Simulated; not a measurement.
The structure below was handed to an optimiser as a first guess. [GaH3]+, start shape: pyramidal, angles summing to 284°.

```xyz
4

Ga     0.0000     0.0000     0.6106
H      1.3030     0.0000    -0.2035
H     -0.6515     1.1284    -0.2035
H     -0.6515    -1.1284    -0.2035
```
Charge +1, spin multiplicity 2.

Task: Does this structure survive relaxation with frozen-core CCSD(T)/def2-TZVP, unrestricted, and what comes out?

Result: After 9 energy evaluations the energy has fallen by 52.1 kcal/mol and the intended bonds are there, in a shape that is planar with angles of 69°, 146° and 146°. The end point (C2v): first-order saddle, 208i cm⁻¹. The lowest imaginary mode moves mainly H2, H3, H4.
Displaced along the imaginary mode, the structure relaxes by a further 2.23 kcal/mol and now one Ga–H bond has stretched past the ordinary bond limit, leaving an H atom loosely held by [GaH2]+, in a T shape (now against before: Ga–H 1.53/2.11 against 1.53/1.66 Å; sorted bond angles differing by up to 51°, perhaps another electronic state). The end point (C2v): minimum.

Final geometry:
```xyz
4

Ga     0.2444    -0.2986     0.0181
H      1.6041     0.3979     0.1187
H     -0.8499     1.5093    -0.0628
H     -0.9986    -1.1877    -0.0738
```

At the end point <S²> of the reference = 0.75. Bonds are judged by distance (1.2 times the sum of covalent radii, 1.32 for bridging hydrogen, 1.5 where pieces are held stiffly; atoms across a flat four-ring of two O, N, S or halogen bridges, and doubly bridged s-block atoms, are not joined).
